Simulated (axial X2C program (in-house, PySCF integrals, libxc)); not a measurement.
## Outer orbitals of RgH at 1.532 Å, B97-3

All values were computed with an in-house relativistic program for diatomic molecules. Spin-free means the one-electron spin-free X2C Hamiltonian; two-component (2c) means X2C with spin–orbit coupling and atomic mean-field two-electron Coulomb and Gaunt terms, so the difference of the two also holds small scalar two-electron terms. Basis: Rg dyall-cv3z [14s16p12d8f4g], H dyall-v3z [6s2p1d] (cores contracted in-house); Gaussian nuclei, density fitting, unrestricted open shells. Masses: Rg 282 u (mass number), H 1.008 u.

The distance is close to the 2c PBE0 minimum; the highest filled and lowest empty levels are listed.

Spin-free orbitals, state M_S = 0, Λ = 0 (closed shell) (Löwdin shares):

| symmetry | occupied | ε (eV) | atomic character |
| --- | --- | --- | --- |
| σα | yes | -13.17 | 43% H s, 31% Rg d, 22% Rg s |
| π-α | yes | -8.54 | 95% Rg d, 3% H p |
| π+α | yes | -8.54 | 95% Rg d, 3% H p |
| σα | yes | -8.50 | 48% Rg s, 44% Rg d, 5% H s |
| δ+α | yes | -7.73 | 100% Rg d |
| δ-α | yes | -7.73 | 100% Rg d |
| σα | no | -2.32 | 57% Rg p, 16% H s, 14% Rg d |
| π-α | no | -0.09 | 98% Rg p, 2% H p |
| π+α | no | -0.09 | 98% Rg p, 2% H p |
| σα | no | 1.51 | 90% Rg p, 4% H s, 3% Rg d |

One partner of each degenerate Kramers or spin pair is listed.

Spinors with spin–orbit coupling (state Ω = 0):

```json
{"ω": "1/2", "occupied": "yes", "ε (eV)": "-13.50", "atomic character": "39% H s, 37% Rg d, 19% Rg s", "λ mixture": "96% σ, 4% π"}
{"ω": "1/2", "occupied": "yes", "ε (eV)": "-9.95", "atomic character": "70% Rg d, 21% Rg s, 6% H s", "λ mixture": "61% π, 39% σ"}
{"ω": "3/2", "occupied": "yes", "ε (eV)": "-9.88", "atomic character": "98% Rg d", "λ mixture": "68% δ, 32% π"}
{"ω": "1/2", "occupied": "yes", "ε (eV)": "-8.06", "atomic character": "60% Rg d, 31% Rg s, 4% Rg p", "λ mixture": "67% σ, 33% π"}
{"ω": "3/2", "occupied": "yes", "ε (eV)": "-7.49", "atomic character": "96% Rg d, 3% H p", "λ mixture": "68% π, 32% δ"}
{"ω": "5/2", "occupied": "yes", "ε (eV)": "-6.89", "atomic character": "100% Rg d", "λ mixture": "100% δ"}
{"ω": "1/2", "occupied": "no", "ε (eV)": "-2.82", "atomic character": "62% Rg p, 16% Rg d, 11% H s", "λ mixture": "81% σ, 19% π"}
{"ω": "1/2", "occupied": "no", "ε (eV)": "-0.50", "atomic character": "90% Rg p, 4% H p, 3% H s", "λ mixture": "81% π, 19% σ"}
{"ω": "3/2", "occupied": "no", "ε (eV)": "0.15", "atomic character": "98% Rg p", "λ mixture": "100% π"}
{"ω": "1/2", "occupied": "no", "ε (eV)": "1.45", "atomic character": "93% Rg p, 3% H s, 2% Rg d", "λ mixture": "88% σ, 12% π"}
```

One partner of each degenerate Kramers or spin pair is listed.

(1) How does the gap between the highest filled and lowest empty level change from the spin-free to the 2c table?

Mulliken charges and populations of the two-component result (they depend on the basis, above all on diffuse functions):

Rg -0.17 e (s 13.76 p 30.07 d 39.33 f 28.01), H 0.17 e (s 0.76 p 0.06 d 0.01).

The state is one determinant whose occupation by symmetry is held fixed; it was picked as the lowest of a PBE0 search that is not exhaustive.

Results:

(1) From 5.41 to 4.07 eV at B97-3, a change of -1.34 eV.

Time and hardware: 3 timed runs behind this (inputs of 2 atoms) needed 6.3 to 23 s of wall time each, on one thread of Intel Xeon at 2.3 GHz. The hosts were shared with other jobs.
